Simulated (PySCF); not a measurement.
C4H5NSi, SMILES N#CC1=CC[SiH2]1. Atoms are numbered in the order given.

```xyz
11

N     -0.1512    -3.0188     0.0000
C     -0.0020    -1.8655     0.0000
C      0.1238    -0.4532     0.0000
C      1.2536     0.3035     0.0000
C      0.8441     1.7660     0.0000
Si    -0.9538     1.0975     0.0000
H      2.2870    -0.0693     0.0000
H      1.1787     2.3226    -0.8915
H      1.1787     2.3226     0.8915
H     -1.7754     1.3432    -1.2175
H     -1.7754     1.3432     1.2175
```

Geometry: B3LYP-D3(BJ)/def2-SVP. The structure was generated by enumeration, and PubChem lists no compound with its InChIKey, so it may never have been made.

Method: PBE/def2-TZVP (PySCF).

Atomic charges (e):

```
atom  Mulliken  meta-Löwdin
----  --------  -----------
N1        0.07            …
C2       -0.37         0.10
C3        0.08        -0.26
C4       -0.07            …
C5       -0.30            …
Si6       0.23         0.61
H7        0.12         0.13
H8        0.13            …
H9        0.13            …
H10      -0.01        -0.07
H11      -0.01        -0.07
```

### Question
What belongs in the gaps? (The exact figures need the calculation; the answer reports its results.)

### Answer

- N1, meta-Löwdin: -0.21
- C4, meta-Löwdin: -0.05
- C5, meta-Löwdin: -0.44
- H8, meta-Löwdin: 0.14
- H9, meta-Löwdin: 0.14

Computed Mayer and Wiberg (Löwdin basis) orders of the bonds:
| bond | Mayer | Wiberg |
|---|---|---|
| N1–C2 | 3.06 | 3.24 |
| C2–C3 | 1.00 | 1.38 |
| C3–C4 | 1.66 | 1.79 |
| C4–C5 | 1.02 | 1.23 |
| C3–Si6 | 0.96 | 0.99 |
| C5–Si6 | 0.99 | 1.07 |
| C4–H7 | 0.94 | 0.85 |
| C5–H8 | 0.93 | 0.86 |
| C5–H9 | 0.93 | 0.86 |
| Si6–H10 | 0.92 | 0.93 |
| Si6–H11 | 0.92 | 0.93 |
